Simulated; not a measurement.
Kinetic energies: the exact non-interacting value of the Kohn-Sham orbitals and orbital-free approximations, as 100 (|E| - |E exact|)/|E exact|, negative where the magnitude is too small. Species: Au [Xe] 4f14 5d10 6s1; He [He]. All-electron calculation, non-relativistic Kohn-Sham, r2SCAN, spin-polarised, spherical densities, point nucleus; meta-GGA in the generalised Kohn-Sham scheme. Program: a radial shooting solver on a logarithmic mesh with Libxc functionals. Every spin shell is full or empty, so the densities are truly spherical. Functionals are evaluated on that one density, not self-consistently.

functional            Au       He
exact (hartree)  17865.4  2.87260
Thomas-Fermi       -4.64   -10.95
von Weizsacker    -64.43    0.00
TF + vW           +30.93   +89.05
TF + vW/9          -0.69    +0.16
TF + vW/5          +2.48    +9.05
APBEK              +0.04    -0.23
revAPBEK           +0.18    +0.65
Perdew 92          -0.68    +0.19
Thakkar            -0.78    +0.14
Pearson            -0.84    -4.63
LKT               +15.99   +59.20
PG1               +12.47   +51.55
DePristo-Kress     -0.20    -0.02
Ernzerhof          -0.48    +3.46

Timing: of two timed runs behind this, the shorter took 0.05 s of wall time and the longer 0.26 s, on one thread (processor not recorded).
